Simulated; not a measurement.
A set of 12 reactions (redistribution), with CCSD(T)/CBS values in kJ/mol:

```csv
reaction,ΔE
`BO[SiH](S)Cl` + `CO[CH2][AlH][CH3]` → `[BH2][AlH][CH2]OC` + `CO[SiH](S)Cl`,265.3
`OC(F)[SiH2]Br` + `C[Si]N(C)C` → `C[SiH2]C(O)F` + `CN(C)[Si]Br`,-55.8
`[AlH2][Cl]` + `O[B](F)[GeH3]` → `[OH][AlH2]` + `F[B](Cl)[GeH3]`,78.8
`C=C[Se][GeH3]` + `N=C[SiH2]O` → `C=C[Se]C=N` + `O[SiH2][GeH3]`,67.9
`I[SiH]1CS1` + `C#CC([SiH3])[SiH3]` → `C#C[SiH]1CS1` + `[SiH3]C([SiH3])I`,67.8
`CB(C)[SiH2]N` + `O[SiH2][NH][ZnH]` → `C[B](C)[ZnH]` + `N[SiH2]N[SiH2]O`,-23.4
`O[Si](O)(F)N[SiH2]Cl` + `CO[SiH2]N[SiH2]F` → `CO[SiH2]N[SiH2]Cl` + `O[Si](O)(F)N[SiH2]F`,-4.4
`N[SiH](F)CF` + `BCCCCl` → `FC[SiH](F)CCl` + `BCCN`,121.9
`N#[C][In]([F])[Cl]` + `[F][Ge]([F])([F])[Cl]` → `[F][In]([F])[Cl]` + `N#[C][Ge]([F])([F])[Cl]`,39.7
`[O]=[Nb]([F])([F])[Cl]` + `[F][GaH][SH]` → `[O]=[Nb]([F])([F])[F]` + `[SH][GaH][Cl]`,-38.7
`O[SiH](O)/C=C\[SiH2]Cl` + `[SiH3][SiH2][SiH3]` → `O[SiH](O)[SiH2][SiH3]` + `[SiH3]/C=C\[SiH2]Cl`,29.9
`[F][Ti]([F])([F])[SH]` + `FC(F)(F)COBCl` → `FC(F)(F)C[O][Ti]([F])([F])[F]` + `SBCl`,5.2
```

Isolated molecules relaxed with PBE0-D4/def2-TZVP; ΔE leaves out vibrations. CCSD(T)/CBS adds triple-zeta CCSD(T) − MP2 to the extrapolated MP2 energy (def2 sets, frozen cores). This one scheme is used for every species. Double bonds are as drawn, so ΔE can hold a change between cis and trans. DFT in def2-TZVPP. B3LYP here is the variant with VWN-RPA as its local correlation; programs differ in this. Elements past krypton have def2 core potentials. For Br, Ga, Ge, I, In, Nb, Se, Ti outer-core shells are correlated without core-valence functions, which leaves a few kJ/mol of doubt a bond. Scalar relativity is left out up to krypton. One conformer a species, not always the lowest.

(1) Give the mean, mean absolute and largest difference (level minus CCSD(T)/CBS, kJ/mol) for: PBE-D4, r2SCAN-D4, PBE0-D4, PBE, r2SCAN, PBE0, B3LYP, HF/def2-TZVPP, SCS-MP2/def2-TZVPP, CCSD/def2-TZVPP, CCSD(T)/def2-TZVPP, HF/def2-QZVPP, SCS-MP2/def2-QZVPP, MP2/CBS(def2). (Best estimate.)

The largest T1 diagnostic in the set is 0.025, for `[F][Ti]([F])([F])[SH]` (customary mark 0.02).

CCSD(T)/CBS is a level of theory with its own doubt, and the functionals carry their triple-zeta basis error, so these figures describe this set and don't rank the functionals.

Answers

(1) The program gave:
```
             level  mean  mean absolute  largest
            PBE-D4  -6.0            8.4    -32.3
         r2SCAN-D4  -1.4            4.8    -14.1
           PBE0-D4  -1.8            5.5    -18.7
               PBE  -5.7            8.2    -30.6
            r2SCAN  -1.3            4.9    -14.2
              PBE0  -1.5            5.9     18.0
             B3LYP  -1.7            4.3     -9.9
     HF/def2-TZVPP   5.9            8.4     23.0
SCS-MP2/def2-TZVPP   1.5            2.7     10.1
   CCSD/def2-TZVPP   1.1            2.1      9.4
CCSD(T)/def2-TZVPP   0.3            1.8      7.8
     HF/def2-QZVPP   6.4            8.4     24.1
SCS-MP2/def2-QZVPP   1.6            2.8     11.9
     MP2/CBS(def2)   2.0            3.5     14.0
```

Wall-clock times of runs on species here (4 to 15 atoms): PBE-D4/def2-TZVPP single point (48 runs), 0.5 to 14 s each on 2 to 4 threads, plus one NVIDIA H100 GPU for 7 of the runs; PBE0-D4/def2-TZVPP single point (48 runs), 0.5 to 17 s each on 2 to 4 threads, plus one NVIDIA H100 GPU for 7 of the runs; CCSD(T)/def2-QZVPP single point (5 runs), 4.3 s to 5.5 min each on 2 to 4 threads, plus one NVIDIA H100 GPU for 2 of the runs; MP2/def2-QZVPP single point (41 runs), 4 to 87 s each on 2 to 4 threads, plus one NVIDIA H100 GPU for 8 of the runs; CCSD(T)/def2-TZVPP single point (46 runs), 0.85 s to 7.3 min each on 2 to 4 threads, plus one NVIDIA H100 GPU for 9 of the runs; PBE0-D4/def2-TZVP vibrational analysis (31 runs), 2.9 s to 11 min each on 2 to 4 threads, plus one NVIDIA H100 GPU for 2 of the runs. They ran on various AMD EPYC, Arm Neoverse and Intel Xeon processors (where recorded). Some hosts and some GPUs were shared, so the times are rough. The program was a development build.
